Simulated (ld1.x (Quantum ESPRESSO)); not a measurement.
# Building the RRKJ potential for Sb (PBE, fully relativistic).

ld1.x (Quantum ESPRESSO) 7.5 input, shortened:

```
&input
   title='Sb', zed=51., rel=2, dft='PBE', iswitch=3,
   config='[Kr] 4d10 5s2 5p3', rel_dist='average'
 /
 &inputp
   pseudotype=2, tm=.false., rho0=0.005, lloc=1,
   nlcc=.true., rcore=0.75
 /
3
5S  1  0   2.00   0.00  1.80  1.80  0.0
4D  3  2  10.00   0.00  0.85  0.85  0.0
5P  2  1   3.00   0.00  1.85  1.85  0.0
 &test
   configts(1)='4d10 5s2 5p3'
 /
```

Open shells are filled in proportion to 2j + 1 (rel_dist='average').

All-electron outer shells of the reference configuration (PBE, scalar-relativistic, ld1.x):

| shell | level (eV) | outermost node (bohr) | outermost maximum (bohr) |
| --- | --- | --- | --- |
| 4s | -148.83 | 0.39 | 0.73 |
| 4p | -101.79 | 0.39 | 0.76 |
| 4d | -33.51 | 0.38 | 0.84 |
| 5s | -12.83 | 0.95 | 1.90 |
| 5p | -4.83 | 1.04 | 2.35 |

**Question.** Estimate the cutoffs (Ry, on a coarse ladder) from which the occupation-weighted sum of valence levels, in a spherical-Bessel basis at the reference potential, stays within 10 and 1 mRy of its value at 400 Ry.

**Answer.** 230 Ry and over 300 Ry.

**Question.** What does a ghost test show?

**Answer.** Ghost state, extra bound levels that the all-electron valence spectrum of the same l lacks: s at -32.9 eV. A true bound ghost makes a file unfit for plane-wave use.

**Question.** Which valence shell sets the plane-wave cutoff?

**Answer.** 4d: its level needs 230 Ry to come within 1 mRy, against 40 Ry for 5s.

**Question.** Tests: 4d10 5s2 5p2; 4d10 5s2 5p1; 4d10 5s2 5p0; 4d10 5s1 5p0; 4d10 5s1 5p4; 4d9 5s2 5p3; 4d10 5s0 5p5. Which has the largest error in its energy relative to the reference configuration, and how large is it?

**Answer.** 4d9 5s2 5p3, with -527 meV (all-electron minus pseudo) on +40.71 eV.

Time and hardware: the calculation behind this took 1.8 s of wall time on one thread (processor not recorded).
